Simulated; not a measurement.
Consider the formal loss of a carbene: `[CH3][Ga]([SiH3])[Cl]` → `[CH2]` (triplet) + `[SiH3][GaH][Cl]`.

Program: an electronic-structure code. Geometries: PBE0-D4/def2-TZVP. ΔE: electronic, gas phase. CCSD(T)/CBS adds triple-zeta CCSD(T) − MP2 to the extrapolated MP2 energy (def2 sets, frozen cores). This one scheme is used for every species. Functionals use def2-TZVPP. Triplets are unrestricted, without spin–orbit coupling. For Ga outer-core shells are correlated without core-valence functions, which leaves a few kJ/mol of doubt a bond. Scalar relativity is left out up to krypton.

CCSD(T)/CBS gives +4.97 eV.

Task: Another level gave +4.88 eV. Which?
A. CCSD(T)/def2-TZVPP
B. CCSD/def2-TZVPP
C. CAM-B3LYP-D4/def2-TZVPP
D. BHLYP/def2-TZVPP

Result: C. CAM-B3LYP-D4 4.88, CCSD/def2-TZVPP 4.71, CCSD(T)/def2-TZVPP 4.83, BHLYP 4.63 eV.

Largest T1 diagnostic among the species: 0.013.

In def2-TZVPP, CCSD(T) changes the Hartree–Fock value by +1.51 eV (the triples alone add +0.13 eV) and MP2 changes it by +1.68 eV. From BLYP to BHLYP (50 % exact exchange), in def2-TZVPP and without D4, ΔE moves by −0.09 eV. Leaving LDA and LC-ωPBE aside and taking each functional with its dispersion term where it has one, the values, not all of them listed here, spread over 0.35 eV, from r2SCAN0-D4 to ωB97X-V. LDA lies +0.71 eV from PBE without D4.

CCSD(T)/CBS has its own doubt, a few kJ/mol and more with outer-core shells, so smaller differences from it don't rank the levels.

Wall-clock times of runs on species here (3 to 10 atoms): LC-wPBE/def2-TZVPP single point (3 runs), 0.55 to 2.3 s each; PBE0-D4/def2-TZVP vibrational analysis (3 runs), 1.9 s to 1.7 min each. They ran on 2 to 4 threads of AMD EPYC 7R13 or Intel Xeon Platinum 8581C. The hosts were shared with other jobs. The program was a development build.
